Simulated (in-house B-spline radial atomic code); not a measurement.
OEP/ALDAx excitations of Ra IX (Ra8+)

Method: OEP/ALDAx. Computed with a B-spline radial code for spherical atoms: linear response of the closed shell [Xe] 4f14 5d10 6s2 with the adiabatic LDA exchange kernel on the exchange-only optimised effective potential; scalar-relativistic (spin-free one-electron X2C), finite nucleus, no spin-orbit coupling, no double excitations, S, P, D and F terms only; shells from n = 4 respond. Only terms of natural parity with L up to 3 were computed.

Spin-orbit coupling is strong here, so these LS terms don't match observed levels.

Command:
```bash
python run_td.py task.json out
```
Settings (radii: box in bohr, nucleus in fm):
```
Z                        88
electrons                80
configuration            [Xe] 4f14 5d10 6s2
hamiltonian              x2c
method                   oep
box_radius               11.59
rms_radius               5.7211
intervals                99
```

Time taken, with all properties: 8.1 s on 1 thread of Arm Neoverse N1, on a shared host.

The lowest states, in the order of their Tamm-Dancoff energies; the method's threshold (minus the highest occupied level) is 124.77 eV. Labels give the largest channel, * marks a mixed state, and oscillator strengths are full-response dipole values. Semilocal kernels can invert the small singlet-triplet splittings of Rydberg terms. Energies in eV:

```json
{"state": "6s → 6p 3P", "full response": "20.996", "Tamm-Dancoff": "21.079", "oscillator strength": "-"}
{"state": "6s → 6p 1P", "full response": "25.464", "Tamm-Dancoff": "26.056", "oscillator strength": "1.77"}
{"state": "6s → 5f 3F", "full response": "38.10", "Tamm-Dancoff": "38.14", "oscillator strength": "-"}
{"state": "6s → 5f 1F", "full response": "39.76", "Tamm-Dancoff": "39.79", "oscillator strength": "-"}
{"state": "6s → 6d 3D", "full response": "?", "Tamm-Dancoff": "?", "oscillator strength": "-"}
{"state": "6s → 6d 1D", "full response": "49.04", "Tamm-Dancoff": "49.07", "oscillator strength": "-"}
{"state": "6s → 7s 3S", "full response": "?", "Tamm-Dancoff": "?", "oscillator strength": "-"}
{"state": "6s → 7s 1S", "full response": "57.07", "Tamm-Dancoff": "57.11", "oscillator strength": "-"}
{"state": "5d → 6p 3P", "full response": "64.14", "Tamm-Dancoff": "64.16", "oscillator strength": "-"}
{"state": "5d → 6p 3F", "full response": "64.47", "Tamm-Dancoff": "64.49", "oscillator strength": "-"}
```

**Question.** Where does 6s → 7s 3S lie?

**Answer.** At 55.86 eV in full response, 55.87 eV in Tamm-Dancoff.

**Question.** Where does 6s → 6d 3D lie?

**Answer.** At 47.50 eV in full response, 47.52 eV in Tamm-Dancoff.

**Question.** How large is the singlet-triplet splitting of 6s → 6p (P terms) in Tamm-Dancoff?

**Answer.** 4.98 eV, from the unrounded values.

**Question.** What polarisabilities and dispersion coefficient does the method give?

**Answer.** Dipole 3.26 bohr³, quadrupole 4.462 bohr⁵, C6 12.7 hartree·bohr⁶ for two such species.
